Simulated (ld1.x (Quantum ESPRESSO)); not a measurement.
## Pseudopotential generation for radon (Rn): PAW, LDA (PZ), fully relativistic.

```
Element                 : radon
Generator               : ld1.x (Quantum ESPRESSO) 7.5
Type                    : PAW
Functional              : LDA (PZ)
Relativity              : fully relativistic
Frozen core             : [Xe] 4f14
Valence charge          : 18
Reference configuration : 5d10 6s2 6p5 (charge +1)
Partial waves           : 6s (bound): rcut 1.30, rcutus 1.45 bohr; 6s channel at -1.85 Ry: rcut 1.30, rcutus 1.45 bohr; 6p (bound): rcut 1.45, rcutus 1.65 bohr; 6p channel at -0.65 Ry: rcut 1.45, rcutus 1.65 bohr; 5d (bound): rcut 1.05, rcutus 1.30 bohr; 5d channel at 1.15 Ry: rcut 1.05, rcutus 1.30 bohr; 5f channel at 0.1 Ry: rcut 1.40, rcutus 1.85 bohr; 5f channel at 0.55 Ry: rcut 1.40, rcutus 1.85 bohr
Local potential         : all-electron potential smoothed inside 1.30 bohr (lloc = -1)
Core correction         : Bessel-smoothed model core, default radius (core density twice the valence density)
Augmentation charge     : PSQ, inside the norm-conserving radii
```

Open shells are filled in proportion to 2j + 1 (rel_dist='average').

Q: Does the generator finish with these settings?

A: No. ld1.x (Quantum ESPRESSO) 7.5 stopped with "run_pseudo: Errors in PS-KS equation": the pseudo-atom solver did not find the valence states with the expected number of nodes, which is the usual sign of a ghost state. Before that it printed "Warning: n=1, l=0 expected 0 nodes, found 1".

Cost: the calculation behind this lasted 1.6 s of wall time on one thread (processor not recorded).
